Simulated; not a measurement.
A set of 12 reactions (substitution), with CCSD(T)/CBS values in kJ/mol:

| reaction | ΔE |
| --- | --- |
| `FC(F)(F)S` + NH₃ → `NC(F)(F)S` + H–F | -12.3 |
| `BSC=C` + `CNC` → `C=CN(C)C` + `BS` | -11.4 |
| `N=C(N)[SiH2]Cl` + `[SiH3][SeH]` → `N=C(N)[Se][SiH3]` + `[SiH3]Cl` | 19.7 |
| `F[CH](F)[GeH3]` + HCl → `FC(F)Cl` + GeH₄ | 16.0 |
| `C=C([SiH3])[SiH3]` + H₂S → `C=C([SiH3])S` + SiH₄ | 41.2 |
| `C[SiH](Cl)I` + `[OH][GeH2][OH]` → `C[O][GeH2][OH]` + `Cl[SiH2]I` | 115.4 |
| `C/C(F)=C/Br` + `[CH3][GeH2][SH]` → `C[S][GeH2][CH3]` + `F/C=C/Br` | 42.2 |
| `CCOB(C)F` + HBr → `CCBr` + `CB(O)F` | -33.7 |
| `FC([SiH3])(Cl)Br` + H–F → `FC(F)([SiH3])Cl` + HBr | 1.1 |
| `Cc1cc(C)on1` + `O[SiH2]N[SiH3]` → `CN([SiH3])[SiH2]O` + `Cc1ccno1` | 63.0 |
| `CCOB(F)F` + `N=C[SiH3]` → `C/N=C\[SiH3]` + `COB(F)F` | 33.8 |
| `C[Si](F)(F)[SiH3]` + `OBS` → `COBS` + `F[SiH](F)[SiH3]` | 107.6 |

Gas-phase electronic energies from the program, PBE0-D4/def2-TZVP geometries. CCSD(T)/CBS is the MP2 limit (def2-TZVPP, def2-QZVPP) plus CCSD(T) − MP2 in def2-TZVPP, frozen cores. This one scheme is used for every species. Double bonds are as drawn, so ΔE can hold a change between cis and trans. Functionals use def2-TZVPP. B3LYP here is the variant with VWN-RPA as its local correlation; programs differ in this. def2 core potentials past Kr. For Br, Ge, I, Se outer-core shells are correlated without core-valence functions, which leaves a few kJ/mol of doubt a bond. Scalar relativity is left out up to krypton. Each species was taken in one conformer, which may not be the lowest.

Task: Give the mean, mean absolute and largest difference (level minus CCSD(T)/CBS, kJ/mol) for: PBE-D4, r2SCAN-D4, B3LYP-D4, ωB97X-V, ωB97M-V, r2SCAN, PBE0, B3LYP, HF/def2-TZVPP, MP2/def2-TZVPP, SCS-MP2/def2-TZVPP, HF/def2-QZVPP, MP2/def2-QZVPP, MP2/CBS(def2). (An estimate is asked.)

Result: Computed: 
```json
{"level": "PBE-D4", "mean": "-3.8", "mean absolute": "4.9", "largest": "-10.0"}
{"level": "r2SCAN-D4", "mean": "-2.2", "mean absolute": "6.2", "largest": "-17.8"}
{"level": "B3LYP-D4", "mean": "-3.2", "mean absolute": "5.1", "largest": "-13.3"}
{"level": "ωB97X-V", "mean": "-2.4", "mean absolute": "5.9", "largest": "-20.5"}
{"level": "ωB97M-V", "mean": "-0.9", "mean absolute": "4.1", "largest": "-16.9"}
{"level": "r2SCAN", "mean": "-2.3", "mean absolute": "6.3", "largest": "-19.0"}
{"level": "PBE0", "mean": "-2.5", "mean absolute": "4.9", "largest": "-16.8"}
{"level": "B3LYP", "mean": "-3.5", "mean absolute": "6.9", "largest": "-23.5"}
{"level": "HF/def2-TZVPP", "mean": "-2.5", "mean absolute": "11.6", "largest": "-39.6"}
{"level": "MP2/def2-TZVPP", "mean": "-0.7", "mean absolute": "3.4", "largest": "-7.6"}
{"level": "SCS-MP2/def2-TZVPP", "mean": "-2.0", "mean absolute": "2.7", "largest": "-5.9"}
{"level": "HF/def2-QZVPP", "mean": "-2.5", "mean absolute": "11.8", "largest": "-39.6"}
{"level": "MP2/def2-QZVPP", "mean": "0.1", "mean absolute": "4.0", "largest": "10.8"}
{"level": "MP2/CBS(def2)", "mean": "0.6", "mean absolute": "4.5", "largest": "14.3"}
```

The largest T1 diagnostic in the set is 0.015, for `Cc1ccno1` (customary mark 0.02).

CCSD(T)/CBS is a level of theory with its own doubt, and the functionals carry their triple-zeta basis error, so these figures describe this set and don't rank the functionals.

Wall times of runs on species here (2 to 14 atoms): PBE-D4/def2-TZVPP single point (46 runs), 0.2 to 11 s each on 2 to 4 threads, plus one NVIDIA H100 GPU for 3 of the runs; B3LYP-D4/def2-TZVPP single point (46 runs), 0.25 to 19 s each on 2 to 4 threads, plus one NVIDIA H100 GPU for 3 of the runs; B97M-V/def2-TZVPP single point (37 runs), 0.45 to 15 s each on 2 to 4 threads, plus one NVIDIA H100 GPU for one of the runs; CCSD(T)/def2-QZVPP single point (10 runs), 0.75 to 33 s each on 2 threads, plus one NVIDIA H100 GPU for one of the runs; MP2/def2-QZVPP single point (36 runs), 3.9 to 68 s each on 2 to 4 threads, plus one NVIDIA H100 GPU for 3 of the runs; PBE0-D4/def2-TZVP vibrational analysis (37 runs), 1.2 s to 4.2 min each on 2 to 4 threads, plus one NVIDIA H100 GPU for one of the runs. They ran on various AMD EPYC, Arm Neoverse and Intel Xeon processors (where recorded). Some hosts and some GPUs were shared with other jobs. The program was a development build.
